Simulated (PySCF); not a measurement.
Ga(H)(Cl)2(SH2) (Cl2GaH3S), SMILES S.[Cl][GaH][Cl] (of its parts, which are bonded in the computed structure), neutral, multiplicity 1. Coordinates come from a r2SCAN-D4/def2-SVP optimisation. The structure was generated by enumeration; whether it is a known compound was not checked.

All values below come from r2SCAN-D4/def2-SVP (PySCF).

Harmonic wavenumbers (cm⁻¹): 83, 101, 121, 138, 179, 377, 399, 424, 469, 555, 613, 1173, 2049, 2667, 2691. Rotational constants (GHz): 1.888, 1.782, 1.117; symmetry number 1.

**Question.** Work out the zero-point energy and the ideal-gas rigid-rotor harmonic-oscillator thermochemistry at 298.15 K and 1 atm.

**Answer.** ZPE = ½ Σ hcν = ½ × 12039 cm⁻¹ = 72.01 kJ/mol. H − E(el) = 95.02 kJ/mol. Entropy in J/(mol K): translation 173.21, rotation 120.66, vibration 84.29, total 378.16. G − E(el) = -17.72 kJ/mol. Cp = 107.41 J/(mol K). Modes under 150 cm⁻¹ make the vibrational entropy uncertain.
